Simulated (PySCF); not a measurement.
# Excitation energy of At+ by level of theory

At+ [Xe] 4f14 5d10 6s2 6p4 (3P) → At+ [Xe] 4f14 5d10 6s1 6p4 7s1 (5P), as a difference of total energies. Calculation: PySCF 2.14, in aug-cc-pVQZ-PP with ECP60MDF (7s7p5d3f2g, 92 functions); a scalar-relativistic core potential. Correlated levels: valence: 5s2 5p6 5d10 frozen. The calculations carry no spin-orbit coupling.

| method | excitation energy (eV) |
| --- | --- |
| UHF | 21.478 |
| LDA | 22.626 |
| PBE | 22.260 |
| PBE0 | 22.343 |
| r2SCAN | 22.463 |
| B3LYP | 22.502 |
| TPSS | 22.381 |
| BP86 | 22.361 |
| r2SCANh | 22.462 |
| MP2 (valence) | 21.353 |
| SCS-MP2 (valence) | 21.498 |

Q: How much does correlation contribute at MP2 (valence)?

A: 21.353 − (21.478) = -0.125 eV, measured against UHF.

Spin-orbit coupling is strong in these open shells (close to jj coupling). The scalar numbers leave it out and a first-order estimate fails, so it can dominate the gap to the real levels.

The upper state lies above the first ionisation limit, where it may autoionise and the basis confines it. A Rydberg-like electron needs more diffuse functions than a valence basis has.

The promoted electron is Rydberg-like, and one or two diffuse shells describe it only roughly, which tends to raise the upper state.
